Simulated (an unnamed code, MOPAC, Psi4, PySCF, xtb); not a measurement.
Donor–acceptor adduct: BFH2 (SMILES BF) (first 4 atoms) with H2O (SMILES O); geometry from B3LYP-D3(BJ)/def2-TZVP, rigid monomers moved along the line of their centres of mass till B1···O5 is 2.03 Å.
(charge 0, multiplicity 1):
```
atom    x (Å)    y (Å)   z (Å)
----  -------  -------  ------
B     -0.3208   0.5431  1.3224
F     -0.5859  -0.6921  0.7760
H      0.7139   1.0478  0.9814
H     -1.2811   1.2327  1.5314
O      0.1734   0.1366  3.2520
H      0.9182  -0.4808  3.2260
H     -0.5746  -0.3413  3.6377
```

```
level                                  interaction energy (kJ/mol)  minus CCSD(T)/CBS(aug-cc-pVDZ, aug-cc-pVTZ)   cost
-------------------------------------  ---------------------------  -------------------------------------------  -----
AM1                                                          -66.7                                         -6.3      -
PM6                                                          -70.5                                        -10.1      -
PM7                                                          -60.7                                         -0.3      -
GFN1-xTB                                                     -64.7                                         -4.4      -
GFN2-xTB                                                     -60.7                                         -0.3      -
HF/STO-3G (no counterpoise)                                 -111.3                                        -50.9      -
HF/3-21G (no counterpoise)                                  -111.1                                        -50.7      -
HF/6-31G*                                                    -51.5                                          8.9      -
HF/aug-cc-pVDZ                                               -44.4                                         15.9      -
HF/aug-cc-pVTZ                                               -45.9                                         14.5      -
PBE/def2-TZVPPD                                              -61.7                                         -1.4     ×1
PBE-D4/def2-TZVPPD                                           -65.0                                         -4.6     ×1
BP86/6-31G* (no counterpoise)                                -77.8                                        -17.4      -
r2SCAN/def2-TZVPPD                                           -68.3                                         -8.0     ×2
r2SCAN-D3(BJ)/def2-TZVPPD                                    -69.3                                         -9.0     ×2
r2SCAN-D4/def2-TZVPPD                                        -69.2                                         -8.8     ×2
B3LYP/3-21G (no counterpoise)                               -130.8                                        -70.4      -
B3LYP/6-31G*                                                 -60.4                                          0.0      -
B3LYP/6-31G* (no counterpoise)                               -75.6                                        -15.2      -
B3LYP/6-311+G** (no counterpoise)                            -58.8                                          1.6      -
B3LYP/def2-TZVPPD                                            -54.2                                          6.2     ×1
B3LYP-D3(BJ)/def2-TZVPPD                                     -60.0                                          0.3     ×1
B3LYP-D4/def2-TZVPPD                                         -59.4                                          1.0     ×1
PBE0-D3(BJ)/def2-TZVPPD                                      -66.7                                         -6.3     ×1
PBE0-D4/def2-TZVPPD                                          -66.4                                         -6.0     ×1
M06-2X/6-31G* (no counterpoise)                              -83.6                                        -23.2      -
wB97X-V/def2-TZVPPD                                          -62.5                                         -2.2     ×3
wB97M-V/def2-TZVPPD                                          -64.0                                         -3.6     ×4
MP2/6-31G* (no counterpoise)                                 -77.2                                        -16.9      -
MP2/aug-cc-pVDZ                                              -54.0                                          6.3      -
MP2/aug-cc-pVTZ                                              -59.2                                          1.2      -
MP2/CBS(aug-cc-pVDZ, aug-cc-pVTZ)                            -60.8                                         -0.4      -
SCS-MP2/aug-cc-pVDZ                                          -49.9                                         10.5      -
SCS-MP2/aug-cc-pVTZ                                          -54.5                                          5.9      -
CCSD/aug-cc-pVDZ                                             -51.4                                          9.0      -
CCSD/aug-cc-pVTZ                                             -56.6                                          3.8      -
CCSD(T)/aug-cc-pVDZ                                          -52.8                                          7.6     ×4
CCSD(T)/aug-cc-pVTZ                                          -58.6                                          1.8  ×300*
CCSD(T)/CBS(aug-cc-pVDZ, aug-cc-pVTZ)                        -60.4                                          0.0  ×300*
SAPT0/jun-cc-pV(D+d)Z                                        -62.8                                         -2.5      -
```

 The comparison column counts from a level with limits of its own.

The rows run from -130.8 (B3LYP/3-21G (no counterpoise)) to -44.4 kJ/mol (HF/aug-cc-pVDZ). In aug-cc-pVTZ the value moves HF -45.9, MP2 -59.2, CCSD -56.6, CCSD(T) -58.6, a shift of -12.7 from HF to CCSD(T). From aug-cc-pVDZ to aug-cc-pVTZ CCSD(T) changes by -5.8. The dispersion term adds -3.3 in PBE-D4, -1.0 in r2SCAN-D3(BJ), -0.8 in r2SCAN-D4. The 5 functionals in def2-TZVPPD without D3 or D4 span 14.2, from r2SCAN to B3LYP.

Interaction energies are E(AB) − E(A) − E(B) at the monomers' geometry in the complex; basis-set methods are counterpoise corrected. Rows marked so take none.

Cores are frozen in the correlated methods. CBS: X⁻³ extrapolation of the correlation energy, Hartree–Fock from the larger set. Rows in 3-21G, 6-311+G**, 6-31G*, STO-3G carry no dispersion term and start afresh at each structure (6-31G* with six Cartesian d functions). MP2/6-31G* freezes PySCF's default core. The state that AM1, PM6, PM7 reach isn't checked; PM7 holds dispersion and hydrogen-bond terms.

Programs: unnamed code (Gaussian orbitals); MOPAC for AM1, PM6, PM7 (differences of heats of formation); Psi4 for SAPT; PySCF for 3-21G rows, 6-311+G** rows, 6-31G* rows, STO-3G rows, the dispersion terms; xtb for the GFN methods. Each number belongs to the level named beside it.

Costs are rough ratios of core time to PBE/def2-TZVPPD (about 4 s over the structures, on one shared machine); a dash marks a level with no comparable run of its own. A star marks coupled-cluster runs past 200 virtual orbitals, where the program's memory plan changes under this machine's limit, so their costs aren't comparable with smaller runs.

The unnamed code is a first-principles code.
